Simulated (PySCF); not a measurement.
## How exact exchange moves a shielding

Molecule: SMILES O=C1CC[C@@H]1[SiH3], C4H8OSi.

Molfile (atoms numbered from 1):
```
C4H8OSi
     RDKit          3D

 14 14  0  0  0  0  0  0  0  0999 V2000
    0.7357    1.9006    1.7223 O   0  0  0  0  0  0  0  0  0  0  0  0
    0.7410    0.9979    0.9389 C   0  0  0  0  0  0  0  0  0  0  0  0
    1.7671    0.4617   -0.0541 C   0  0  0  0  0  0  0  0  0  0  0  0
    0.8407   -0.7542   -0.2868 C   0  0  0  0  0  0  0  0  0  0  0  0
   -0.2612   -0.0971    0.5930 C   0  0  2  0  0  0  0  0  0  0  0  0
   -1.7971    0.5234   -0.3248 Si  0  0  0  0  0  4  0  0  0  0  0  0
    2.7628    0.2686    0.3739 H   0  0  0  0  0  0  0  0  0  0  0  0
    1.8903    1.1253   -0.9255 H   0  0  0  0  0  0  0  0  0  0  0  0
    0.5700   -0.9453   -1.3354 H   0  0  0  0  0  0  0  0  0  0  0  0
    1.2307   -1.6875    0.1422 H   0  0  0  0  0  0  0  0  0  0  0  0
   -0.5983   -0.6696    1.4743 H   0  0  0  0  0  0  0  0  0  0  0  0
   -2.6395    1.3698    0.5684 H   0  0  0  0  0  0  0  0  0  0  0  0
   -2.5926   -0.6470   -0.8055 H   0  0  0  0  0  0  0  0  0  0  0  0
   -1.3597    1.3239   -1.5098 H   0  0  0  0  0  0  0  0  0  0  0  0
  1  2  2  0
  2  3  1  0
  3  4  1  0
  4  5  1  0
  5  6  1  0
  5  2  1  0
  3  7  1  0
  3  8  1  0
  4  9  1  0
  4 10  1  0
  5 11  1  1
  6 12  1  0
  6 13  1  0
  6 14  1  0
M  END
```

GIAO shieldings (ppm, equivalent atoms averaged) in PySCF 2.14 on the PBE0-D3(BJ)/def2-SVP geometry, basis pcSseg-1, gas phase, non-relativistic:

```csv
functional,exact exchange (%),σ(C5),σ(C3),σ(Si6)
BLYP,0,126.2,126.8,391.7
BP86,0,131.4,130.9,400.4
PBE,0,132.0,131.7,401.8
B3LYP,20,131.7,131.4,403.6
PBE0,25,138.2,136.9,416.1
BHandHLYP,50,138.9,137.6,421.0
HF,100,151.2,148.0,451.5
```

**Question.** Fit each shielding as a line in the percentage of exact exchange.

**Answer.** σ(C5) = 129.8 + 0.21 x (rms 2.3 ppm); σ(C3) = 129.8 + 0.18 x (rms 1.9 ppm); σ(Si6) = 397.6 + 0.53 x (rms 4.1 ppm). The functionals also differ in their semilocal parts, which the line can't hold; Hartree–Fock has no correlation at all.

**Question.** What does the line predict for mPW1PW91 (25 %), and what does the run give?

**Answer.** σ(C5): 135.1 predicted, 137.3 computed; σ(C3): 134.3 predicted, 135.9 computed; σ(Si6): 410.9 predicted, 413.9 computed ppm.

Cost: 8 timed runs behind this (inputs of 14 atoms) needed 12 to 31 s of wall time each (median 15 s), on one thread of Arm Neoverse V1 or Arm Neoverse V2. For example: PBE0/pcSseg-1 NMR shielding, 12 s; mPW1PW91/pcSseg-1 NMR shielding, 12 s; HF/pcSseg-1 NMR shielding, 13 s; B3LYP/pcSseg-1 NMR shielding, 17 s; PBE/pcSseg-1 NMR shielding, 30 s; BLYP/pcSseg-1 NMR shielding, 31 s. Each time covers all that its run computed. The hosts were shared with other jobs.
